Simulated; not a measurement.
Consider the formal exchange of groups at a C–Sb bond: `C[CH2][SbH][SH]` + `COBO` → `CCB(O)OC` + `[SH][SbH2]`.

Isolated molecules relaxed with PBE0-D4/def2-TZVP; ΔE leaves out vibrations. CBS: MP2 limit from def2 TZ/QZ plus the TZ coupled-cluster correction, frozen cores. Functionals use def2-TZVPP. B3LYP here is the variant with VWN-RPA as its local correlation; programs differ in this. Elements past krypton have def2 core potentials. For Sb outer-core shells are correlated without core-valence functions, which leaves a few kJ/mol of doubt a bond. One conformer a species, not always the lowest.

`C[CH2][SbH][SH]`:

```xyz
11

C    -1.635    0.135    0.609
C    -0.122    0.019    0.635
Sb    0.761    0.528   -1.277
S     2.891   -0.575   -0.898
H    -1.964    1.145    0.347
H    -2.066   -0.099    1.587
H    -2.079   -0.553   -0.115
H     0.206   -0.992    0.882
H     0.322    0.697    1.367
H     0.079   -0.847   -2.038
H     3.607    0.542   -1.099
```

`COBO`:

Z-matrix (Å, degrees):
```
C
O 1 1.410
H 1 1.094 2 111.5
H 1 1.092 2 109.2 3 -120.6
H 1 1.092 2 109.3 3 120.6
B 2 1.356 1 121.7 3 -1.0
O 6 1.356 2 119.6 1 -179.9
H 6 1.199 2 121.8 1 0.2
H 7 0.962 6 112.1 2 0.0
```

`CCB(O)OC`:

```xyz
15

C    -1.559   -0.977   -1.223
C    -0.589   -0.614   -0.107
B     0.315    0.643   -0.385
O     0.188    1.322   -1.561
O     1.248    1.117    0.496
C     1.473    0.505    1.744
H    -2.158   -1.855   -0.969
H    -1.028   -1.191   -2.153
H    -2.244   -0.153   -1.433
H     0.065   -1.467    0.118
H    -1.137   -0.444    0.830
H     0.795    2.066   -1.605
H     2.258    1.064    2.254
H     0.573    0.518    2.366
H     1.801   -0.533    1.629
```

`[SH][SbH2]`:

```xyz
5

S    -1.235   -0.344    0.794
Sb    0.709    0.526   -0.367
H    -1.509    0.836    1.372
H     1.716   -0.791    0.053
H     0.319   -0.227   -1.852
```

```csv
level,ΔE (kcal/mol)
B3LYP,-4.1
MP2/def2-TZVPP,-1.8
HF/def2-QZVPP,-5.2
MP2/def2-QZVPP,-1.1
```

Question: What does CCSD(T)/CBS give? (An estimate is asked.)

Answer: the program gave: -2.6 kcal/mol. The listed levels differ from it by -1.5, 0.8, -2.6, 1.5 kcal/mol.

Largest T1 diagnostic among the species: 0.013.

From PBE to PBE0 (25 % exact exchange), in def2-TZVPP and without D4, ΔE moves by −0.9 kcal/mol. In def2-TZVPP, CCSD(T) changes the Hartree–Fock value by +1.6 kcal/mol (the triples alone add +0.6 kcal/mol) and MP2 changes it by +3.6 kcal/mol.

CCSD(T)/CBS has its own doubt, a few kJ/mol and more with outer-core shells, so smaller differences from it don't rank the levels.

Wall times of runs on species here (5 to 15 atoms): PBE0-D4/def2-TZVPP single point (4 runs), 1.4 to 3.4 s each on 2 to 4 threads, plus one NVIDIA H100 GPU for one of the runs; MP2/def2-QZVPP single point (4 runs), 5.5 to 24 s each on 2 to 4 threads, plus one NVIDIA H100 GPU for one of the runs; PBE0-D4/def2-TZVP relaxation (4 runs), 9 to 30 s each on 2 to 4 threads, plus one NVIDIA H100 GPU for one of the runs; CCSD(T)/def2-TZVPP single point (4 runs), 13 s to 3.8 min each on 2 to 4 threads, plus one NVIDIA H100 GPU for one of the runs; PBE0-D4/def2-TZVP vibrational analysis (2 runs), 34 to 74 s each on 2 threads. They ran on AMD EPYC 7R13 or Arm Neoverse V1 (where recorded). Some hosts and some GPUs were shared, and the program was a development build.
